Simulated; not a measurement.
Species: Es II. Configuration: [Rn] 5f11 7s1. Calculated with a radial shooting solver on a logarithmic mesh with Libxc functionals: scalar-relativistic Kohn-Sham, LDA (Slater exchange, VWN5 correlation), spin-polarised, spherical densities, finite nucleus; open shells are filled with parallel spins first (spin-orbit coupling, left out, can overturn this in heavy ions); Fermi nuclear charge, rms radius 5.85 fm (estimated from 0.836 A^(1/3) + 0.57 fm).

Unscreened Slater integrals over Kohn-Sham orbitals (eV). They are taken over the spin-up orbitals.

integral,value
"F0(7s,7s)",7.0716
"F0(7s,5f)",8.9336
"G3(7s,5f)",0.51115
"F0(7s,6p)",8.6477
"G1(7s,6p)",0.93223
"F0(7s,6s)",8.8623
"G0(7s,6s)",0.33227
"F0(5f,5f)",21.793
"F2(5f,5f)",10.637
"F4(5f,5f)",6.8977
"F6(5f,5f)",5.0494
"F0(5f,6p)",17.087
"F2(5f,6p)",7.3940
"G2(5f,6p)",4.8601
"G4(5f,6p)",3.5559
"F0(5f,6s)",20.096
"G3(5f,6s)",6.2149
"F0(6p,6p)",15.076
"F2(6p,6p)",8.1904
"F0(6p,6s)",16.682
"G1(6p,6s)",10.078
"F0(6s,6s)",19.191

Derived for the open shells (J is the average intra-shell exchange parameter used in DFT+U). 5f: F4/F2 = 0.648, F6/F2 = 0.475, J = (286 F2 + 195 F4 + 250 F6)/6435 = 0.8779 eV.

Time and hardware: the calculation behind this needed 4.3 s on one thread (processor not recorded).
